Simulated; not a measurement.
Reactions of `N[SiH2]C[SiH](N)Cl`.

Gas-phase electronic energies from the program, PBE0-D4/def2-TZVP geometries. CCSD(T)/CBS is the MP2 limit (def2-TZVPP, def2-QZVPP) plus CCSD(T) − MP2 in def2-TZVPP, frozen cores. This one scheme is used for every species, atoms too. Open shells (•) are unrestricted, without spin–orbit coupling. Spin–orbit coupling would lower the free atoms: a little for C, Cl, Si. Bonds to Se are less sure, by a few kJ/mol each and by 10 to 20 or more in all where they break to atoms, as the def2 sets lack core-valence functions. Scalar relativity is left out up to krypton. One conformer a species, not always the lowest.

Task: Order these by ΔE at CCSD(T)/CBS, lowest first. (Estimate.)
A. `N[SiH2]C[SiH](N)Cl` + `[SiH3][SeH]` → `N[SiH2][Se][SiH3]` + `C[SiH](N)Cl`
B. `N[SiH2]C[SiH](N)Cl` → C• + Cl• + 9 H• + 2 N• + 2 Si•
C. `N[SiH2]C[SiH](N)Cl` + H₂ → `N[SiH2]C[SiH2]N` + HCl
D. `N[SiH2]C[SiH](N)Cl` + H₂ → `C[SiH](N)Cl` + `N[SiH3]`
E. `N[SiH2]C[SiH](N)Cl` + `C=N` → `C=N[SiH2]N` + `C[SiH](N)Cl`
F. `N[SiH2]C[SiH](N)Cl` + `N[SiH](O)O` → `N[Si@H](Cl)O[Si@@H](N)O` + `C[SiH2]N`
G. `N[SiH2]C[SiH](N)Cl` + H₂ → `N[SiH2]C[SiH2]Cl` + NH₃
H. `N[SiH2]C[SiH](N)Cl` → `C[SiH2]N` + `N[Si]Cl`

Result: F (-103.2 kJ/mol), A (-60.5 kJ/mol), E (-28.1 kJ/mol), D (+2.4 kJ/mol), G (+57.4 kJ/mol), C (+106.6 kJ/mol), H (+153.7 kJ/mol), B (+5256.2 kJ/mol).

Largest T1 diagnostic: 0.013, for `N[Si]Cl`.

Wall times of runs on species here: PBE0-D4/def2-TZVP vibrational analysis (11 runs), 0.15 s to 2.3 min each. They ran on 2 to 4 threads of various AMD EPYC, Arm Neoverse and Intel Xeon processors (where recorded), plus one NVIDIA H100 GPU for one of the runs. Some shared hosts and GPUs; development build.
